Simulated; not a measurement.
One change: `C[N](C)[AlH][SH]` becomes `CN(C)[Si]N`.

PBE0-D4/def2-TZVP geometries, multiplicity 1. Each molecule was computed in one conformer, which needn't be the lowest.

```tsv
property	`C[N](C)[AlH][SH]`
HOMO energy (PBE0/def2-TZVPP) / eV	-6.54
HOMO–LUMO gap (PBE0/def2-TZVPP) / eV	6.13
HOMO–LUMO gap (B3LYP/def2-TZVPP) / eV	5.73
LUMO energy (B3LYP/def2-TZVPP) / eV	-0.60
HOMO energy (ωB97M-V/def2-TZVPP) / eV	-8.80
size of the dipole moment (PBE/def2-TZVPP) / D	2.14
```

(1) Give the same properties after the change, and the shifts. (An estimate is asked.)

## Answers

(1) The program gave:
```csv
property,`CN(C)[Si]N`,shift
HOMO energy (PBE0/def2-TZVPP) / eV,-6.25,0.29
HOMO–LUMO gap (PBE0/def2-TZVPP) / eV,5.93,-0.20
HOMO–LUMO gap (B3LYP/def2-TZVPP) / eV,5.57,-0.16
LUMO energy (B3LYP/def2-TZVPP) / eV,-0.50,0.10
HOMO energy (ωB97M-V/def2-TZVPP) / eV,-8.40,0.40
size of the dipole moment (PBE/def2-TZVPP) / D,2.15,0.01
```

With PBE0 the HOMO rises by 0.29 eV and the LUMO rises by 0.09 eV, so the gap narrows by about 0.20 eV. PBE moves the HOMO by 0.14 eV and ωB97M-V by 0.40 eV. Dipoles are sizes alone; their direction can turn.

B3LYP here is the variant with VWN-RPA as its local correlation; programs differ in this.

Positive LUMOs are unbound, so they and the gaps depend on the basis.

Wall times of runs on species here (13 atoms): PBE0-D4/def2-TZVPP single point (2 runs), 4 to 16 s each on 2 to 4 threads, plus one NVIDIA H100 GPU for one of the runs; PBE0-D4/def2-TZVP vibrational analysis, 3.4 min on 4 threads. They ran on AMD EPYC 7R13 or Arm Neoverse V1. The hosts and some GPUs were shared, so the times are rough. The program was a development build.
